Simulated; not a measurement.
Gas-phase electronic energies from the program, PBE0-D4/def2-TZVP geometries. CBS: MP2 limit from def2 TZ/QZ plus the TZ coupled-cluster correction, frozen cores. DFT in def2-TZVPP. B3LYP here is the variant with VWN-RPA as its local correlation; programs differ in this. Each species was taken in one conformer, which may not be the lowest.

Consider the cleavage of the B–Si bond: `C[Si](O)(S)BF` + `B[SiH2]O` → `B[SiH2]OBF` + `C[SiH](O)S`.

Problem. Is it downhill or uphill in electronic energy at CCSD(T)/CBS, and by how much? (Best estimate.)

Solution. The program gave: Downhill: ΔE = -188.1 kJ/mol.

Problem. What do these levels give: PBE0-D4, B3LYP-D4, B2PLYP, PBE, r2SCAN, B3LYP, HF/def2-TZVPP, MP2/def2-TZVPP, CCSD(T)/def2-TZVPP, HF/def2-QZVPP, MP2/CBS(def2), CCSD/CBS(def2)? (Estimate.)

Solution. The program gave: PBE0-D4 -179.8, B3LYP-D4 -187.9, B2PLYP -193.8, PBE -173.8, r2SCAN -188.2, B3LYP -191.7, HF/def2-TZVPP -210.6, MP2/def2-TZVPP -194.2, CCSD(T)/def2-TZVPP -189.6, HF/def2-QZVPP -212.1, MP2/CBS(def2) -192.7, CCSD/CBS(def2) -190.9 kJ/mol.

Largest T1 diagnostic among the species: 0.013.

The D4 term adds +3.8 kJ/mol with B3LYP and +2.2 kJ/mol with PBE0; it sums over pairs of atoms, weighted by their polarisabilities, and B3LYP, whose exchange is more repulsive, gets the larger term. From PBE to PBE0 (25 % exact exchange), in def2-TZVPP and without D4, ΔE moves by −8.1 kJ/mol. In def2-TZVPP, CCSD(T) changes the Hartree–Fock value by +21.0 kJ/mol (the triples alone add +2.8 kJ/mol) and MP2 changes it by +16.4 kJ/mol.

Wall times of runs on species here (8 to 12 atoms): PBE0-D4/def2-TZVPP single point (4 runs), 1.7 to 3.8 s each on 2 to 4 threads, plus one NVIDIA H100 GPU for one of the runs; PBE0-D4/def2-TZVP vibrational analysis (3 runs), 49 s to 2.5 min each on 2 to 4 threads. They ran on various AMD EPYC and Arm Neoverse processors (where recorded). Some hosts and some GPUs were shared, so the times are rough. The program was a development build.
